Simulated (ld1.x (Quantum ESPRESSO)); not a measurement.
**Transferability test, TM potential for astatine (At)**

At, norm-conserving Troullier–Martins (Kleinman–Bylander form), made with ld1.x (Quantum ESPRESSO) 7.5 (PBEsol, fully relativistic). Core [Xe] 4f14 5d10, reference 6s2 6p5. Waves: 6s (bound): rc 1.40 bohr; 6p (bound): rc 1.85 bohr. Local part: the p channel. Core correction: a·sin(br)/r model core inside 1.05 bohr.

Open shells are filled in proportion to 2j + 1 (rel_dist='average').

Energies are relative to the spin-unpolarised reference configuration 6s2 6p5; without spin polarisation the order of configurations can differ from experiment. The p channel is local and has no spin–orbit splitting in the pseudo-atom.

(1) Give the all-electron excitation energy and the error of the potential for: 6s2 6p4; 6s2 6p3; 6s2 6p2; 6s2 6p5.3; 6s1 6p6; 6s2 6p4.5; 6s1 6p5.

The potential misses its own reference levels by up to 2.3 eV, so it is not fit for use.

Answers

(1)

| valence configuration | charge | ΔE all-electron (eV) | error AE − PS (meV) |
| --- | --- | --- | --- |
| 6s2 6p4 | +1 | 10.735 | +282 |
| 6s2 6p3 | +2 | 29.725 | +607 |
| 6s2 6p2 | +3 | 57.688 | +977 |
| 6s2 6p5.3 | -0.3 | -1.748 | -80 |
| 6s1 6p6 | 0 | 12.545 | -296 |
| 6s2 6p4.5 | +0.5 | 4.389 | +136 |
| 6s1 6p5 | +1 | 23.950 | -11 |

These tests converged, but a pseudo level misses the all-electron one widely, so the file describes the atom poorly there or has found another state: 6s2 6p4: 6p by 2.6 eV; 6s2 6p3: 6p by 2.9 eV; 6s2 6p2: 6p by 3.2 eV; 6s2 6p5.3: 6p by 2.2 eV; 6s1 6p6: 6p by 2.4 eV; 6s2 6p4.5: 6p by 2.4 eV; 6s1 6p5: 6p by 2.6 eV.

The run behind this took 1.6 s on one thread (processor not recorded).
